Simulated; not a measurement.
Start from `[OH][AlH][CH2]N[SiH3]` and change one atom or group to get `BCN[SiH3]`.

PBE0-D4/def2-TZVP geometries, multiplicity 1. Each molecule was computed in one conformer, which needn't be the lowest.

| property | `[OH][AlH][CH2]N[SiH3]` |
| --- | --- |
| HOMO–LUMO gap (PBE0/def2-TZVPP) / eV | 6.34 |
| LUMO energy (PBE0/def2-TZVPP) / eV | -0.64 |
| LUMO energy (PBE/def2-TZVPP) / eV | -1.46 |
| HOMO–LUMO gap (B3LYP/def2-TZVPP) / eV | 5.95 |
| LUMO energy (ωB97M-V/def2-TZVPP) / eV | 1.08 |
| LUMO energy (B3LYP/def2-TZVPP) / eV | -0.81 |

(1) What does the change do to each property? (Estimate.)

Results:

(1) Computed: 
```
                             property  `BCN[SiH3]`  shift
 HOMO–LUMO gap (PBE0/def2-TZVPP) / eV         5.37  -0.97
   LUMO energy (PBE0/def2-TZVPP) / eV        -1.47  -0.83
    LUMO energy (PBE/def2-TZVPP) / eV        -2.51  -1.05
HOMO–LUMO gap (B3LYP/def2-TZVPP) / eV         4.90  -1.05
LUMO energy (ωB97M-V/def2-TZVPP) / eV         0.44  -0.64
  LUMO energy (B3LYP/def2-TZVPP) / eV        -1.72  -0.91
```

With PBE0 the HOMO rises by 0.14 eV and the LUMO falls by 0.83 eV, so the gap narrows by about 0.97 eV. PBE moves the HOMO by 0.14 eV and ωB97M-V by 0.12 eV.

B3LYP here is the variant with VWN-RPA as its local correlation; programs differ in this.

Positive LUMOs are unbound, so they and the gaps depend on the basis.

Wall-clock times of runs on species here (12 to 13 atoms): PBE0-D4/def2-TZVPP single point (2 runs), 2.4 to 4.6 s each on 2 to 4 threads; B97M-V/def2-TZVPP single point, 6 s on 2 threads; PBE0-D4/def2-TZVP relaxation (2 runs), 48 to 68 s each on 2 to 4 threads; PBE0-D4/def2-TZVP vibrational analysis, 1.8 min on 2 threads. They ran on Arm Neoverse V1 or Intel Xeon 6975P-C. The hosts were shared, and the program was a development build.
